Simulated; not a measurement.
Reactions of FGaH3NS (`[NH2][Ga]([F])[SH]`).

Calculated with an electronic-structure code (gas phase, PBE0-D4/def2-TZVP geometries, no zero-point term in ΔE). CCSD(T)/CBS adds triple-zeta CCSD(T) − MP2 to the extrapolated MP2 energy (def2 sets, frozen cores). This one scheme is used for every species. Functionals use def2-TZVPP. Elements past krypton have def2 core potentials. For Ga, Ge, Mo outer-core shells are correlated without core-valence functions, which leaves a few kJ/mol of doubt a bond. Scalar relativity is left out up to krypton. One conformer a species, not always the lowest. Close contacts that the SMILES don't draw, and that count in the energies: S···Al 2.53 Å in `F[SiH]([AlH2])S`.

| reaction | ωB97X-V (eV) | B2PLYP (eV) | MP2/CBS(def2) (eV) | r2SCAN-D4 (eV) | CCSD(T)/CBS(def2) (eV) |
| --- | --- | --- | --- | --- | --- |
| `[NH2][Ga]([F])[SH]` + `FC1BN1` → `[NH2][Ga]([F])[C]1(F)BN1` + H₂S | 1.01 | 1.03 | 1.02 | 1.03 | 0.99 |
| `[NH2][Ga]([F])[SH]` + HCl → `[F][Ga]([SH])[Cl]` + NH₃ | -0.76 | -0.77 | -0.72 | -0.80 | -0.72 |
| `[NH2][Ga]([F])[SH]` + `F[SiH2][SiH3]` → `[NH2][Ga]([SH])[SiH2]F` + `F[SiH3]` | -0.55 | -0.62 | -0.70 | -0.57 | -0.66 |
| `[NH2][Ga]([F])[SH]` + `[NH2][Mo](=[S])(=[S])[Cl]` → `[F][Ga]([SH])[Cl]` + `[NH2][Mo]([NH2])(=[S])=[S]` | -0.07 | 0.05 | 0.28 | -0.05 | 0.06 |
| `[NH2][Ga]([F])[SH]` + dimethylamine → `C[N](C)[Ga]([F])[SH]` + NH₃ | 0.00 | 0.00 | -0.07 | -0.03 | -0.05 |
| `[NH2][Ga]([F])[SH]` + `F[SiH]([AlH2])[GeH3]` → `[NH2][Ga]([F])[GeH3]` + `F[SiH]([AlH2])S` | -0.15 | -0.17 | -0.22 | -0.26 | -0.17 |

Largest T1 diagnostic: 0.025, for `[NH2][Mo]([NH2])(=[S])=[S]`.

Wall times of runs on species here (2 to 13 atoms): PBE0-D4/def2-TZVPP single point (17 runs), 0.2 to 7.5 s each on 2 to 4 threads, plus one NVIDIA H100 GPU for 2 of the runs; PBE0-D4/def2-TZVP vibrational analysis (15 runs), 1.5 s to 2.7 min each on 2 to 4 threads, plus one NVIDIA H100 GPU for one of the runs. They ran on various AMD EPYC, Arm Neoverse and Intel Xeon processors (where recorded). Some hosts and some GPUs were shared, so the times are rough. The program was a development build.
